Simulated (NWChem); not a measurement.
Molecule: Ga2F6; SMILES of its parts [F][Ga]([F])[F].[F][Ga]([F])[F]

```xyz
8

Ga     0.0000     1.4765     0.0000
Ga     0.0000    -1.4765     0.0000
F      0.0000     0.0000     1.2464
F      1.5593     2.2569     0.0005
F     -1.5593     2.2569    -0.0005
F      0.0000     0.0000    -1.2464
F      1.5593    -2.2569    -0.0005
F     -1.5593    -2.2569     0.0005
```
Atoms are numbered in this order, from 1.

Level: PBE-D3(BJ)/def2-SVP (NWChem), optimised geometry, unscaled harmonic frequencies. 

**Question.** List the harmonic frequencies with IR intensities, and the thermochemistry.

**Answer.** 
```csv
frequency (cm⁻¹),IR intensity (km/mol)
43,1.1
75,0.0
116,0.0
132,0.0
155,0.0
160,0.0
162,41.5
164,69.4
240,34.7
251,0.0
388,0.0
453,92.1
479,192.7
502,0.0
670,80.0
683,0.0
757,0.0
762,126.8
```

```yaml
zero_point_energy: 8.8 kcal/mol
thermal correction to the enthalpy at 298.15 K (with zero-point energy): 16.2 kcal/mol
heat capacity Cv: 33.4 cal/(mol K)
entropy at 298.15 K and 1 atm (symmetry number 4): 103.3 cal/(mol K)
dipole_moment: 0.00 D
```

Rigid rotor and harmonic oscillator; modes under 100 cm⁻¹ make the entropy uncertain.
